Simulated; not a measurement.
Reactions of `C[Si](C)(C)P`.

Computed with an electronic-structure code on PBE0-D4/def2-TZVP structures; ΔE is electronic, products minus reactants. CCSD(T)/CBS is the MP2 limit (def2-TZVPP, def2-QZVPP) plus CCSD(T) − MP2 in def2-TZVPP, frozen cores. This one scheme is used for every species. Functionals use def2-TZVPP. Triplets are unrestricted, without spin–orbit coupling. For Mg, Se outer-core shells are correlated without core-valence functions, which leaves a few kJ/mol of doubt a bond. Scalar relativity is left out up to krypton. Each species was taken in one conformer, which may not be the lowest.

```json
{"reaction": "`C[Si](C)(C)P` + HCl → `C[Si](C)(P)Cl` + CH₄", "B2PLYP (kcal/mol)": "-28.1"}
{"reaction": "`C[Si](C)(C)P` + phenol → anisole + `C[SiH](C)P`", "B2PLYP (kcal/mol)": "20.0"}
{"reaction": "`C[Si](C)(C)P` + `C[O][Mg][SH]` → `C[O][Mg][S]C` + `C[SiH](C)P`", "B2PLYP (kcal/mol)": "17.7"}
{"reaction": "`C[Si](C)(C)P` → `[CH2]` (triplet) + `C[SiH](C)P`", "B2PLYP (kcal/mol)": "111.8"}
{"reaction": "`C[Si](C)(C)P` + silanol → `[SiH3]OP` + trimethylsilane", "B2PLYP (kcal/mol)": "7.3"}
{"reaction": "`C[Si](C)(C)P` + `O[SiH2]F` → `F[SiH2]OP` + trimethylsilane", "B2PLYP (kcal/mol)": "7.8"}
{"reaction": "`C[Si](C)(C)P` + `CC[SeH]` → `CC[Se]C` + `C[SiH](C)P`", "B2PLYP (kcal/mol)": "10.2"}
{"reaction": "`C[Si](C)(C)P` + `N=C=[Se]` → `CN=C=[Se]` + `C[SiH](C)P`", "B2PLYP (kcal/mol)": "11.9"}
{"reaction": "`C[Si](C)(C)P` + `BN[SiH2][SiH3]` → `BN([SiH2][SiH3])[Si](C)(C)C` + PH₃", "B2PLYP (kcal/mol)": "-6.6"}
{"reaction": "`C[Si](C)(C)P` + H₂ → `C[SiH](C)P` + CH₄", "B2PLYP (kcal/mol)": "-7.6"}
```

(1) Give the CCSD(T)/CBS values in the same order. (Estimate.)

Largest T1 diagnostic: 0.016, for `N=C=[Se]`.

Answers

(1) Computed: -27.2, 21.4, 18.6, 114.8, 9.5, 9.9, 10.9, 13.8, -8.6, -5.4 kcal/mol.

Wall times of runs on species here (2 to 24 atoms): PBE0-D4/def2-TZVPP single point (23 runs), 0.05 to 12 s each on 2 to 4 threads, plus one NVIDIA H100 GPU for 3 of the runs; PBE0-D4/def2-TZVP vibrational analysis (22 runs), 0.15 s to 4.5 min each on 2 to 4 threads, plus one NVIDIA H100 GPU for 2 of the runs. They ran on various AMD EPYC, Arm Neoverse and Intel Xeon processors (where recorded). Some hosts and some GPUs were shared, and the program was a development build.
